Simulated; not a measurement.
Consider the formal exchange of groups at the Si–O bond: `O[SiH](F)[AlH2]` + `[AlH2][Cl]` → `F[SiH]([AlH2])[AlH][Cl]` + H₂O.

Gas-phase electronic energies from the program, PBE0-D4/def2-TZVP geometries. CCSD(T)/CBS is the MP2 limit (def2-TZVPP, def2-QZVPP) plus CCSD(T) − MP2 in def2-TZVPP, frozen cores. This one scheme is used for every species. DFT in def2-TZVPP. Each species was taken in one conformer, which may not be the lowest. Close contacts that the SMILES don't draw, and that count in the energies: Cl···Al 2.51 Å in `F[SiH]([AlH2])[AlH][Cl]`.

CCSD(T)/CBS gives +19.2 kcal/mol.

Question: Another level gave +19.8 kcal/mol. Which?
A. PBE0/def2-TZVPP
B. r2SCANh-D4/def2-TZVPP
C. ωB97M-V/def2-TZVPP
D. SCS-MP2/def2-TZVPP

Answer: C. ωB97M-V 19.8, r2SCANh-D4 17.6, PBE0 15.7, SCS-MP2/def2-TZVPP 23.6 kcal/mol.

Largest T1 diagnostic among the species: 0.013.

From r2SCAN to r2SCAN0 (25 % exact exchange), in def2-TZVPP and without D4, ΔE moves by +1.0 kcal/mol. Leaving LDA and LC-ωPBE aside and taking each functional with its dispersion term where it has one, the values, not all of them listed here, spread over 11.4 kcal/mol, from PBE-D4 to CAM-B3LYP-D4. LDA lies −2.6 kcal/mol from PBE without D4. In def2-TZVPP, CCSD(T) changes the Hartree–Fock value by −12.2 kcal/mol (the triples alone add −2.0 kcal/mol) and MP2 changes it by −10.9 kcal/mol.

CCSD(T)/CBS has its own doubt, a few kJ/mol and more with outer-core shells, so smaller differences from it don't rank the levels.

Wall-clock times of runs on species here (3 to 9 atoms): PBE-D4/def2-TZVPP single point (4 runs), 0.25 to 3.3 s each; LC-wPBE/def2-TZVPP single point (3 runs), 0.55 to 3.5 s each; wB97M-V/def2-TZVPP single point (4 runs), 0.55 to 16 s each; PBE0-D4/def2-TZVP vibrational analysis (4 runs), 0.8 s to 2.7 min each. They ran on 2 to 4 threads of Arm Neoverse V1 or Arm Neoverse V2 (where recorded). Some hosts were shared, and the program was a development build.
